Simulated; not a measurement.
Gd+, configuration [Xe] 4f7 5d1 6s1. Calculated with a radial shooting solver on a logarithmic mesh with Libxc functionals: Dirac Kohn-Sham, BLYP, spin-unpolarised, spherical densities, finite nucleus; open shells are shared between the two j in proportion to 2j + 1; Fermi nuclear charge, rms radius 5.1569 fm.

Unscreened Slater integrals over Kohn-Sham orbitals (cm^-1). Large and small components are both included. Empty in this configuration: 6p1/2.

integral,value
"F0(5d5/2,5d5/2)",76651
"F2(5d5/2,5d5/2)",38575
"F4(5d5/2,5d5/2)",24985
"F0(5d5/2,5d3/2)",77633
"F2(5d5/2,5d3/2)",39068
"G2(5d5/2,5d3/2)",39049
"G4(5d5/2,5d3/2)",25302
"F0(5d5/2,6s1/2)",61151
"G2(5d5/2,6s1/2)",20307
"F0(5d5/2,4f7/2)",100290
"F2(5d5/2,4f7/2)",23397
"F4(5d5/2,4f7/2)",11271
"G1(5d5/2,4f7/2)",11740
"G3(5d5/2,4f7/2)",9040.5
"G5(5d5/2,4f7/2)",6771.4
"F0(5d5/2,6p1/2)",51979
"G3(5d5/2,6p1/2)",10443
"F0(5d3/2,5d3/2)",78655
"F2(5d3/2,5d3/2)",39615
"F0(5d3/2,6s1/2)",61571
"G2(5d3/2,6s1/2)",19581
"F0(5d3/2,4f7/2)",102640
"F2(5d3/2,4f7/2)",24575
"G3(5d3/2,4f7/2)",9671.8
"G5(5d3/2,4f7/2)",7232.0
"F0(5d3/2,6p1/2)",52226
"G1(5d3/2,6p1/2)",13804
"F0(6s1/2,6s1/2)",54108
"F0(6s1/2,4f7/2)",70373
"G3(6s1/2,4f7/2)",2651.1
"F0(6s1/2,6p1/2)",47922
"G1(6s1/2,6p1/2)",30709
"F0(4f7/2,4f7/2)",236070
"F2(4f7/2,4f7/2)",110280
"F4(4f7/2,4f7/2)",68825
"F6(4f7/2,4f7/2)",49412
"F0(4f7/2,6p1/2)",57550
"G4(4f7/2,6p1/2)",1611.1
"F0(6p1/2,6p1/2)",43773

Time and hardware: the calculation behind this needed 0.21 s of wall time on one thread (processor not recorded).
